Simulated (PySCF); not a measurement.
Unknown compound

Molecular formula: C4H6F4Si. Simulated spectra:

¹H NMR (400 MHz, computed): δ 5.33 (m, 1H), 5.13 (m, 2H), 2.18 (m, 3H).

¹³C{¹H} NMR (computed): δ 174.6 (C), 129.7 (C), 113.9 (CH), 20.8 (CH3).

[PySCF 2.14.0 with density-fitted response routines: GFN2-xTB geometry; shieldings: GIAO PBE0/pcSseg-1; gas phase; one conformer; fast rotation and ring inversion assumed for equivalent nuclei; no relativistic terms]

Scale: ¹H and ¹³C vs TMS (reference shieldings calculated alike).

Task: Which of these isomers gave the spectra?
A. C/C(F)=C/C(F)(F)[SiH2]F
B. C/C=C(/[SiH2]F)C(F)(F)F
C. C[SiH2]/C(F)=C/C(F)(F)F
D. C/C=C(\CF)[Si](F)(F)F
E. C/C=C(\[SiH2]F)C(F)(F)F

Result: A. 

- Rings plus π bonds: 1 (no ring in the answer).
- 4 carbon signals for 4 carbons: no two carbons are equivalent.
- Carbon types of the structure: 2 × C, 1 × CH, 1 × CH3, leaving 2 H on heteroatoms.
- δC 174.6: fully substituted alkene carbon.
- δC 129.7: allylic fully substituted sp3 carbon bonded to 2 F and Si; 2 electronegative neighbours deshield it.
- δC 113.9: alkene CH; as expected for a trigonal carbon in a double bond.
- δC 20.8: allylic methyl carbon; a saturated carbon with 1 carbon neighbour and no heteroatom attached.
- δH 2.18: hydrogen on an allylic methyl carbon; allylic position.

The others: C[SiH2]/C(F)=C/C(F)(F)F has carbons computed at 186.6, 131.0, 121.8, -7.2; C/C=C(/[SiH2]F)C(F)(F)F has carbons computed at 163.8, 134.1, 133.2, 21.8; C/C=C(\[SiH2]F)C(F)(F)F has carbons computed at 159.8, 133.7, 132.3, 21.8; C/C=C(\CF)[Si](F)(F)F has carbons computed at 153.4, 139.2, 86.4, 17.2, with a different DEPT pattern.

Splittings by ¹⁹F in the carbon and heteronuclear signals aren't shown, as no couplings were computed. Shifts are as computed. Against solution values, carbons near 30 ppm lie about +3 ppm off and those near 130 ppm about +5 ppm. Of 1309 compounds with measured shifts, 239 miss one by over three times the rms of a fit or turn the order of signals round; such compounds aren't used in these exercises. Multiplicities follow the n + 1 count of equivalent neighbours, as no J values were calculated; m marks all less simple cases, F and P coupling included.

Cost: 5 timed runs behind this (PBE0/pcSseg-1 NMR shielding; inputs of 15 atoms) needed 50 to 67 s of wall time each (median 63 s), on one thread of Arm Neoverse N1 (where recorded). Some hosts were shared with other jobs.
